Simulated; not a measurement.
The dubnium ion Db3+, configuration [Rn] 5f14 6d2. Method: non-relativistic Kohn-Sham, Wu-Cohen GGA, spin-polarised, spherical densities, point nucleus; open shells are filled with parallel spins first (spin-orbit coupling, left out, can overturn this in heavy ions); relativity is left out, which matters for an element this heavy; computed with a radial shooting solver on a logarithmic mesh with Libxc functionals. Some entries of the table are withheld. Estimate them.

orbital,occ.,eigenvalue (eV),<1/r> (bohr^-1),r(max) (bohr)
1s down,1,-132205.8,104.4,0.009559
1s up,1,-132205.8,104.4,0.009559
2s up,1,-23571.66,24.90,0.05153
2s down,1,-23571.60,24.90,0.05153
2p up,3,-22909.97,24.96,0.03981
2p down,3,-22909.93,24.96,0.03981
3s up,1,-6219.798,9.924,0.1381
3s down,1,-6219.780,9.924,0.1381
3p up,3,-5885.911,9.898,0.1290
3p down,3,-5885.895,9.898,0.1290
3d up,5,-5260.950,9.866,0.1000
3d down,5,-5260.918,9.866,0.1000
4s up,1,-1697.530,4.615,0.2962
4s down,1,-1697.498,4.615,0.2962
4p up,3,-1536.009,4.547,0.2918
4p down,3,-1535.974,4.547,0.2918
4d up,5,-1232.627,4.417,0.2778
4d down,5,-1232.584,4.417,0.2778
4f up,7,-806.5271,4.224,0.2297
4f down,7,-806.4870,4.224,0.2297
5s up,1,-402.1174,2.231,0.5883
5s down,1,-402.0377,2.231,0.5883
5p up,3,-334.1698,2.145,0.5999
5p down,3,-334.0904,2.144,0.5999
5d up,5,-212.1309,1.954,0.6266
5d down,5,-212.0407,1.954,0.6266
6s up,1,-78.3550,0.9475,1.243
6s down,1,-77.4040,0.9534,1.239
5f up,7,-62.6243,1.540,0.6976
5f down,7,-62.3959,1.544,0.6973
6p up,3,-58.5504,0.8505,1.344
6p down,3,-57.4014,0.8571,1.338
6d up,2,(1),0.6294,1.693
6d down,0,(2),0.6326,1.680
7s up,0,-23.3928,0.4043,2.861
7s down,0,-22.1222,0.3994,2.899
7p up,0,-18.5120,0.3522,3.299

Answer. 
(1) 6d up eigenvalue (eV): -29.4117
(2) 6d down eigenvalue (eV): -27.9125

The run behind this needed 0.32 s (wall time) on one thread of Intel Xeon Platinum 8375C. The host was shared with other jobs, which can slow a run.
